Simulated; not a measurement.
Born–Oppenheimer molecular dynamics of C2H8N2Si (13 atoms, charge 0, multiplicity 1). It goes on from the last frame of an earlier run, with new velocities.

Theory: UKS PBE-D4/STO-3G.

```json
{
 "ensemble": "NVT, Nosé–Hoover chain",
 "time step": "0.5 fs",
 "steps asked": "250",
 "set temperature": "1500 K",
 "thermostat": "time constant 100 fs, chain length 3 (defaults)",
 "seed": "662780"
}
```

Frames 1 fs apart, positions in Å, forces in eV/Å.

Velocities at 70.0 fs (Å/ps):

```
C -4.52 -7.22 -5.54
Si -7.50 1.96 -0.18
N 4.60 -17.26 -4.41
C 6.54 27.99 4.69
N -7.87 -13.05 -7.53
H -13.14 -30.60 -21.25
H 71.62 21.20 16.04
H 28.96 23.96 2.86
H 13.15 1.76 21.86
H 18.28 61.37 1.55
H 57.04 12.88 84.44
H 10.79 20.06 27.81
H 43.73 8.71 47.71
```

```xyz
13
Properties=species:S:1:pos:R:3:forces:R:3 time_fs=70.0 energy_less_start_eV=-0.555 T=1889
C -2.655 0.241 -0.776 0.88 0.02 3.46
Si -0.758 0.346 -0.593 2.02 -0.46 2.12
N -0.021 -1.021 0.537 1.81 2.16 -2.09
C 0.442 0.520 0.967 0.40 -2.09 -3.96
N 1.910 0.656 0.495 -0.75 1.56 2.25
H -3.047 0.190 0.299 0.52 0.66 -0.99
H -3.122 1.135 -1.227 -0.27 -0.87 -0.79
H -2.821 -0.810 -1.028 -0.84 0.11 -1.72
H 0.220 0.469 -1.711 -0.97 -0.11 0.04
H -0.844 -1.327 1.124 -1.00 0.48 1.37
H 0.306 0.849 2.001 -0.36 0.37 0.64
H 2.303 -0.088 -0.086 -0.40 -1.68 -0.80
H 2.217 1.552 0.000 -1.05 -0.14 0.45
13
Properties=species:S:1:pos:R:3:forces:R:3 time_fs=71.0 energy_less_start_eV=-0.177 T=1627
C -2.659 0.234 -0.780 1.67 0.90 3.68
Si -0.765 0.348 -0.593 2.29 -0.61 2.59
N -0.016 -1.037 0.532 2.33 3.03 -2.24
C 0.449 0.547 0.971 0.45 -2.22 -1.97
N 1.902 0.643 0.488 -1.19 3.26 2.66
H -3.058 0.163 0.273 0.37 0.78 -0.49
H -3.053 1.152 -1.216 -0.79 -0.53 -1.10
H -2.796 -0.787 -1.034 -1.13 -1.16 -2.32
H 0.228 0.471 -1.689 -0.93 -0.05 -0.11
H -0.832 -1.264 1.133 -1.77 0.09 1.83
H 0.362 0.863 2.086 -0.35 -0.28 -1.59
H 2.312 -0.078 -0.063 0.14 -2.71 -1.55
H 2.256 1.560 0.050 -1.08 -0.51 0.62
13
Properties=species:S:1:pos:R:3:forces:R:3 time_fs=72.0 energy_less_start_eV=0.125 T=1415
C -2.662 0.228 -0.781 2.20 1.33 3.14
Si -0.772 0.349 -0.592 2.43 -0.74 3.02
N -0.009 -1.052 0.526 1.62 3.41 -1.51
C 0.456 0.572 0.972 0.62 -2.53 -0.77
N 1.893 0.633 0.483 -0.96 3.43 2.30
H -3.065 0.143 0.243 0.06 0.78 0.26
H -2.990 1.165 -1.214 -1.12 -0.34 -1.22
H -2.782 -0.775 -1.062 -1.20 -1.68 -2.58
H 0.228 0.471 -1.668 -0.81 0.01 -0.33
H -0.836 -1.200 1.158 -1.36 0.00 1.41
H 0.414 0.874 2.155 -0.53 -0.57 -2.93
H 2.323 -0.093 -0.055 0.04 -2.40 -1.36
H 2.284 1.562 0.106 -1.00 -0.70 0.57
13
Properties=species:S:1:pos:R:3:forces:R:3 time_fs=73.0 energy_less_start_eV=0.251 T=1323
C -2.663 0.222 -0.780 2.44 0.89 1.81
Si -0.777 0.351 -0.590 2.49 -0.88 3.42
N -0.002 -1.064 0.518 0.10 3.69 -0.14
C 0.463 0.595 0.974 0.74 -2.93 -0.26
N 1.883 0.625 0.480 -0.17 2.22 1.39
H -3.072 0.131 0.216 -0.34 0.66 1.05
H -2.939 1.173 -1.224 -1.26 -0.38 -1.12
H -2.780 -0.778 -1.115 -1.07 -0.98 -2.28
H 0.220 0.472 -1.651 -0.64 0.08 -0.59
H -0.852 -1.136 1.197 -0.15 -0.13 0.33
H 0.461 0.880 2.198 -0.75 -0.63 -3.50
H 2.333 -0.130 -0.059 -0.63 -0.97 -0.46
H 2.303 1.559 0.167 -0.76 -0.63 0.35
13
Properties=species:S:1:pos:R:3:forces:R:3 time_fs=74.0 energy_less_start_eV=0.360 T=1245
C -2.662 0.218 -0.777 2.39 -0.02 0.09
Si -0.782 0.352 -0.587 2.50 -1.01 3.76
N 0.006 -1.073 0.510 -1.33 4.08 1.19
C 0.471 0.616 0.974 0.73 -3.37 -0.23
N 1.873 0.619 0.477 0.57 0.66 0.52
H -3.082 0.124 0.198 -0.67 0.48 1.50
H -2.899 1.178 -1.245 -1.29 -0.59 -0.82
H -2.788 -0.790 -1.189 -0.81 0.43 -1.41
H 0.206 0.474 -1.639 -0.44 0.13 -0.83
H -0.870 -1.073 1.239 1.00 -0.44 -0.74
H 0.500 0.880 2.207 -0.97 -0.56 -3.52
H 2.338 -0.176 -0.067 -1.30 0.56 0.43
H 2.315 1.549 0.232 -0.37 -0.35 0.07
13
Properties=species:S:1:pos:R:3:forces:R:3 time_fs=75.0 energy_less_start_eV=0.475 T=1165
C -2.659 0.213 -0.774 2.00 -0.78 -1.30
Si -0.786 0.353 -0.582 2.52 -1.13 3.98
N 0.014 -1.080 0.503 -2.25 4.50 2.09
C 0.480 0.635 0.975 0.56 -3.81 -0.65
N 1.864 0.613 0.475 0.98 -0.49 -0.04
H -3.098 0.123 0.195 -0.75 0.32 1.29
H -2.872 1.178 -1.273 -1.26 -0.82 -0.41
H -2.803 -0.798 -1.276 -0.51 1.67 -0.28
H 0.187 0.477 -1.635 -0.29 0.18 -1.00
H -0.878 -1.015 1.274 1.67 -0.84 -1.45
H 0.531 0.875 2.183 -1.14 -0.38 -3.02
H 2.330 -0.217 -0.072 -1.62 1.59 0.94
H 2.323 1.536 0.297 0.08 -0.01 -0.16
13
Properties=species:S:1:pos:R:3:forces:R:3 time_fs=76.0 energy_less_start_eV=0.510 T=1140
C -2.655 0.208 -0.772 1.30 -1.13 -1.99
Si -0.788 0.353 -0.576 2.60 -1.19 4.03
N 0.019 -1.083 0.498 -2.65 4.83 2.55
C 0.489 0.650 0.975 0.22 -4.29 -1.73
N 1.855 0.607 0.473 1.13 -0.87 -0.29
H -3.122 0.125 0.203 -0.53 0.22 0.48
H -2.857 1.169 -1.306 -1.17 -0.94 0.03
H -2.824 -0.791 -1.366 -0.22 2.32 0.77
H 0.166 0.482 -1.640 -0.22 0.19 -1.04
H -0.871 -0.965 1.296 1.87 -1.20 -1.75
H 0.550 0.866 2.130 -1.25 -0.08 -1.80
H 2.307 -0.243 -0.068 -1.54 1.97 1.03
H 2.332 1.523 0.360 0.45 0.15 -0.30
13
Properties=species:S:1:pos:R:3:forces:R:3 time_fs=77.0 energy_less_start_eV=0.482 T=1158
C -2.649 0.201 -0.772 0.46 -1.09 -2.15
Si -0.791 0.353 -0.569 2.74 -1.19 3.85
N 0.023 -1.083 0.494 -2.61 5.03 2.61
C 0.499 0.661 0.974 -0.29 -4.84 -3.74
N 1.847 0.600 0.471 1.16 -0.27 -0.21
H -3.150 0.129 0.216 -0.13 0.14 -0.52
H -2.853 1.152 -1.338 -1.04 -0.87 0.41
H -2.846 -0.761 -1.449 0.03 2.34 1.58
H 0.143 0.488 -1.655 -0.26 0.18 -0.92
H -0.846 -0.926 1.301 1.68 -1.47 -1.68
H 0.558 0.857 2.060 -1.26 0.38 0.40
H 2.270 -0.251 -0.054 -1.09 1.65 0.71
H 2.345 1.511 0.421 0.61 -0.01 -0.35
13
Properties=species:S:1:pos:R:3:forces:R:3 time_fs=78.0 energy_less_start_eV=0.494 T=1149
C -2.643 0.194 -0.774 -0.31 -0.75 -2.03
Si -0.792 0.353 -0.560 2.89 -1.12 3.43
N 0.025 -1.080 0.492 -2.11 5.03 2.23
C 0.508 0.669 0.969 -0.89 -5.38 -6.26
N 1.840 0.594 0.469 1.08 1.30 0.30
H -3.179 0.134 0.224 0.25 0.05 -1.32
H -2.859 1.127 -1.366 -0.87 -0.56 0.70
H -2.869 -0.710 -1.517 0.22 1.83 2.05
H 0.117 0.496 -1.679 -0.38 0.13 -0.66
H -0.806 -0.901 1.290 1.10 -1.59 -1.20
H 0.553 0.851 1.995 -1.21 0.93 3.18
H 2.222 -0.243 -0.033 -0.32 0.56 -0.02
H 2.364 1.499 0.479 0.55 -0.43 -0.39
13
Properties=species:S:1:pos:R:3:forces:R:3 time_fs=79.0 energy_less_start_eV=0.502 T=1145
C -2.638 0.187 -0.777 -0.85 -0.15 -1.73
Si -0.792 0.352 -0.550 2.95 -1.00 2.79
N 0.025 -1.074 0.491 -1.08 4.81 1.30
C 0.516 0.673 0.960 -1.47 -5.58 -7.37
N 1.834 0.588 0.467 0.98 3.35 1.12
H -3.206 0.140 0.219 0.50 -0.07 -1.74
H -2.873 1.096 -1.387 -0.66 -0.05 0.89
H -2.889 -0.641 -1.565 0.32 0.86 2.11
H 0.087 0.505 -1.710 -0.53 0.06 -0.30
H -0.755 -0.891 1.268 0.06 -1.51 -0.22
H 0.538 0.854 1.960 -1.20 1.24 4.63
H 2.171 -0.231 -0.013 0.61 -1.07 -1.02
H 2.388 1.482 0.533 0.37 -0.88 -0.45
13
Properties=species:S:1:pos:R:3:forces:R:3 time_fs=80.0 energy_less_start_eV=0.378 T=1230
C -2.633 0.179 -0.781 -1.05 0.68 -1.24
Si -0.791 0.351 -0.539 2.83 -0.86 2.00
N 0.025 -1.064 0.492 0.44 4.37 -0.17
C 0.523 0.672 0.945 -2.10 -5.15 -5.45
N 1.828 0.584 0.465 1.21 4.64 1.62
H -3.229 0.144 0.199 0.57 -0.20 -1.72
H -2.894 1.065 -1.400 -0.43 0.61 0.98
H -2.906 -0.564 -1.594 0.29 -0.49 1.67
H 0.053 0.515 -1.743 -0.65 -0.03 0.09
H -0.703 -0.895 1.244 -1.39 -1.24 1.24
H 0.510 0.868 1.966 -1.16 1.01 3.20
H 2.127 -0.228 -0.003 1.21 -2.25 -1.69
H 2.416 1.458 0.582 0.21 -1.11 -0.52
13
Properties=species:S:1:pos:R:3:forces:R:3 time_fs=81.0 energy_less_start_eV=0.237 T=1328
C -2.629 0.172 -0.787 -0.86 1.65 -0.66
Si -0.789 0.349 -0.528 2.47 -0.69 1.16
N 0.025 -1.051 0.492 1.85 3.89 -1.57
C 0.529 0.667 0.925 -2.96 -4.27 -2.00
N 1.824 0.583 0.465 1.99 3.93 1.10
H -3.246 0.148 0.162 0.42 -0.35 -1.26
H -2.918 1.040 -1.404 -0.18 1.28 0.99
H -2.921 -0.492 -1.607 0.13 -1.97 0.78
H 0.012 0.525 -1.775 -0.68 -0.12 0.43
H -0.665 -0.911 1.232 -2.62 -0.95 2.57
H 0.472 0.892 2.003 -0.88 0.45 0.37
H 2.093 -0.246 -0.008 1.16 -1.83 -1.38
H 2.446 1.423 0.627 0.16 -1.00 -0.54
```

Of the whole run (125 fs, mean temperature of the second half 1463 K): The conserved energy stayed within 0.8 meV per atom of its start (net change 0.32 meV per atom), so the integration is sound. A run of 0.12 ps of so small a system gives no equilibrium averages. Limits of this set-up: minimal basis.

Time of the run: 7 min on 1 thread of AMD EPYC 9R45 96-Core Processor (Zen 5), on a shared host, peak memory 0.14 GiB.
